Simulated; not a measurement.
Polarisabilities and homonuclear dispersion coefficients (atomic units). Level of theory: scalar-relativistic Kohn-Sham, exchange-only LDA, spin-polarised, spherical densities, finite nucleus; open shells are filled with parallel spins first (spin-orbit coupling, left out, can overturn this in heavy ions); Fermi nuclear charge, rms radius of each element as measured or else 0.836 A^(1/3) + 0.57 fm (a radial shooting solver on a logarithmic mesh with Libxc functionals). Response by self-consistent Sternheimer equations with the Hartree and adiabatic exchange-only LDA kernel, the relativistic mass of each level held fixed and spin-orbit coupling left out. For heavy and open-shell atoms this level of theory can miss by tens of per cent. "Uncoupled" leaves out the induced potential. Quadrupole and octupole values are given only where no p, d or f shell is open.

species      configuration  alpha1 (bohr^3)  alpha1, uncoupled  alpha2 (bohr^5)  alpha3 (bohr^7)     C6     C8  recommended alpha1
Cr+               [Ar] 3d5            16.72              20.97                -                -  64.42      -                   -
F             [He] 2s2 2p5            4.563              5.337                -                -  12.48      -       3.74 +/- 0.08
Al2+              [Ne] 3s1            12.80              15.27            39.22            233.2  33.45  676.4                   -
Rh            [Kr] 4d8 5s1            56.91              96.65                -                -  513.9      -           66 +/- 10
Kr3+     [Ar] 3d10 4s2 4p3            5.471              8.697                -                -  21.79      -                   -
Cu+              [Ar] 3d10            8.906              12.46            90.50            403.3  30.72  704.4                   -
Rf       [Rn] 5f14 6d2 7s2            127.5              260.5                -                -   1460      -          112 +/- 10

Recommended values: Schwerdtfeger and Nagle, table of static dipole polarisabilities (2023 update), measured or computed.

Cost: 7 timed runs behind this took 0.26 to 2.3 s of wall time each (median 0.61 s), on one thread (processor not recorded).
